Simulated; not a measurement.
Neutral seaborgium, configuration [Rn] 5f14 6d4 7s2.

All-electron calculation, scalar-relativistic Kohn-Sham, LDA (Slater exchange, VWN5 correlation), spin-polarised, spherical densities, finite nucleus; open shells are filled with parallel spins first (spin-orbit coupling, left out, can overturn this in heavy ions); Fermi nuclear charge, rms radius 5.97 fm (estimated from 0.836 A^(1/3) + 0.57 fm); hard spherical wall at 6 bohr. Program: a radial shooting solver on a logarithmic mesh with Libxc functionals.

Energy parts (eV):
total: -1100302.09
kinetic: 1393324.20
electron-nucleus: -2876889.81
Hartree: 399468.31
exchange-correlation: -16204.80

Orbitals (lengths in bohr, moments of r in powers of bohr; r(90%) holds 90 % of the orbital's charge):
orbital	occ.	eigenvalue (eV)	<r>	<1/r>	r(90%)
1s up	1	-165580.3	0.01088	163.0	0.0205
1s down	1	-165580.3	0.01088	163.0	0.0205
2s up	1	-32820.22	0.04561	38.53	0.0719
2s down	1	-32820.15	0.04561	38.53	0.0719
2p up	3	-25595.65	0.04466	29.09	0.0734
2p down	3	-25595.59	0.04466	29.09	0.0734
3s up	1	-8650.225	0.1184	13.92	0.175
3s down	1	-8650.196	0.1184	13.92	0.175
3p up	3	-6704.947	0.1263	11.34	0.189
3p down	3	-6704.918	0.1263	11.34	0.189
3d up	5	-5378.261	0.1160	10.31	0.179
3d down	5	-5378.212	0.1160	10.31	0.179
4s up	1	-2383.997	0.2532	6.106	0.362
4s down	1	-2383.937	0.2532	6.106	0.362
4p up	3	-1752.701	0.2798	5.112	0.403
4p down	3	-1752.642	0.2798	5.112	0.403
4d up	5	-1247.494	0.2888	4.595	0.425
4d down	5	-1247.427	0.2888	4.595	0.425
4f up	7	-756.5544	0.2763	4.249	0.422
4f down	7	-756.4920	0.2763	4.249	0.422
5s up	1	-577.3065	0.5056	2.870	0.711
5s down	1	-577.1767	0.5056	2.870	0.712
5p up	3	-370.1838	0.5792	2.393	0.821
5p down	3	-370.0630	0.5792	2.393	0.821
5d up	5	-191.4995	0.6617	2.024	0.958
5d down	5	-191.3606	0.6615	2.025	0.957
5f up	7	-28.3052	0.8665	1.517	1.34
5f down	7	-27.9050	0.8606	1.524	1.33
6s up	1	-89.5398	1.083	1.242	1.53
6s down	1	-88.7869	1.078	1.248	1.53
6p up	3	-39.6258	1.378	0.9444	1.99
6p down	3	-38.2275	1.368	0.9531	1.97
6d up	4	-3.3399	2.240	0.5679	3.46
6d down	0	-1.4797	2.284	0.5609	3.57
6f up	0	11.4640	3.718	0.3003	4.86
6f down	0	12.4340	3.785	0.2919	4.90
7s up	1	-6.4736	2.802	0.4421	4.00
7s down	1	-4.8295	2.865	0.4303	4.09
7p up	0	1.1959	3.418	0.3537	4.62
7p down	0	2.2988	3.477	0.3441	4.67
7d up	0	11.0007	3.633	0.3762	5.00
7d down	0	11.8587	3.619	0.3825	5.01

The highest occupied level is 6d up at -3.340 eV. The density falls to 0.001 e/bohr^3 at r = 4.62 bohr. Spin moment in Bohr magnetons: 4. Summed over all electrons, <r^2> = 79.65 bohr^2, which gives a Langevin (diamagnetic) susceptibility term of -63.1 x 10^-6 cm^3/mol. The spin density at the nucleus is -17.46 e/bohr^3 (1s -0.50, 2s -3.52, 3s 1.09, 4s 1.27, 5s 0.40, 6s -79.09, 7s 62.88).

Cost: the run behind this took 0.46 s (wall time) on one thread (processor not recorded).
